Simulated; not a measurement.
Q: The mean radii <r> (bohr) of the occupied orbitals of an atom or ion are listed with their occupations. Method: scalar-relativistic Kohn-Sham, PBEsol, spin-polarised, spherical densities, finite nucleus; Fermi nuclear charge, rms radius of each element as measured or else 0.836 A^(1/3) + 0.57 fm; computed with a radial shooting solver on a logarithmic mesh with Libxc functionals.

| orbital | occ. | <r> |
|---|---|---|
| 1s up | 1 | 0.009471 |
| 1s down | 1 | 0.009471 |
| 2s up | 1 | 0.03980 |
| 2s down | 1 | 0.03980 |
| 2p up | 3 | 0.04060 |
| 2p down | 3 | 0.04060 |
| 3s up | 1 | 0.1042 |
| 3s down | 1 | 0.1042 |
| 3p up | 3 | 0.1145 |
| 3p down | 3 | 0.1145 |
| 3d up | 5 | 0.1059 |
| 3d down | 5 | 0.1059 |
| 4s up | 1 | 0.2222 |
| 4s down | 1 | 0.2222 |
| 4p up | 3 | 0.2511 |
| 4p down | 3 | 0.2511 |
| 4d up | 5 | 0.2595 |
| 4d down | 5 | 0.2595 |
| 4f up | 7 | 0.2458 |
| 4f down | 7 | 0.2458 |
| 5s up | 1 | 0.4370 |
| 5s down | 1 | 0.4370 |
| 5p up | 3 | 0.5083 |
| 5p down | 3 | 0.5083 |
| 5d up | 5 | 0.5720 |
| 5d down | 5 | 0.5719 |
| 6s up | 1 | 0.8825 |
| 6s down | 1 | 0.8826 |
| 5f up | 7 | 0.6726 |
| 5f down | 7 | 0.6726 |
| 6p up | 3 | 1.105 |
| 6p down | 3 | 1.105 |
| 6d up | 5 | 1.553 |
| 6d down | 5 | 1.537 |
| 7s up | 1 | 2.182 |
| 7s down | 1 | 2.149 |
| 7p up | 2 | 3.531 |

Name the element and its charge. Open shells, if any, are filled with parallel spins first.

A: Z = 114, flerovium, charge 0: Fl in [Rn] 5f14 6d10 7s2 7p2. The 1s radius gives Z: for a bare nucleus <r> = (2 gamma + 1)/(2Z) with gamma = sqrt(1 - (Z/c)^2), 0.009254 bohr for Z = 114, and screening makes it slightly larger (0.009471 here). The occupations add up to 114, and the charge is Z minus that.

The run behind this took 0.8 s of wall time on one thread (processor not recorded).
